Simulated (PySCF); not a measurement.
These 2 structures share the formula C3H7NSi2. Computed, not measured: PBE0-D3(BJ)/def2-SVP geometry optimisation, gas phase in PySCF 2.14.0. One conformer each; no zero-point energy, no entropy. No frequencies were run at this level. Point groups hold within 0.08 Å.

**Question.** Rank from lowest to highest electronic energy at this level (kJ/mol).
A. `[H]/[N:1]=[CH:2]\[SiH2:3][C:4]#[C:5][SiH3:6]` with N1–C2–Si3–C4 -2°
B. `N#C/C([SiH3])=C/[SiH3]`

**Answer.** B (0.0), A (82.3).

As drawn, the lower has a C≡N group and a C=C bond outside aromatic rings, which the higher lacks; the higher has a C≡C bond, a C=N bond and an N–H bond, which the lower lacks.

```tsv
SMILES	E (Eh)	E rel (kJ/mol)	dipole (D)	point group	A, B, C (MHz)
N#C/C([SiH3])=C/[SiH3]	-751.45550	0.0	3.64	–	3265, 1395, 1001
[H]/N=C\[SiH2]C#C[SiH3]	-751.42417	82.3	1.68	near Cs	4770, 897.8, 769.4
```

**Question.** How do the relative energies change in single points at B97-2/pcSseg-1 (no added dispersion term) on the same geometries?

**Answer.** 
```json
{"SMILES": "N#C/C([SiH3])=C/[SiH3]", "PBE0-D3(BJ)/def2-SVP (kJ/mol)": "0.0", "B97-2/pcSseg-1 (kJ/mol)": "0.0", "shift": "0.0"}
{"SMILES": "[H]/N=C\\[SiH2]C#C[SiH3]", "PBE0-D3(BJ)/def2-SVP (kJ/mol)": "82.3", "B97-2/pcSseg-1 (kJ/mol)": "70.9", "shift": "-11.4"}
```

Each column counts from its own lowest isomer. The order is unchanged; the largest shift is 11.4 kJ/mol.

Wall-clock times with 13 atoms in the input: B97-2/pcSseg-1 NMR shielding (2 runs), 14 to 25 s each; PBE0-D3(BJ)/def2-SVP geometry optimisation (2 runs), 39 s each. They ran on one thread of various Arm Neoverse and Intel Xeon processors. Each time covers all that its run computed. The hosts were shared with other jobs.
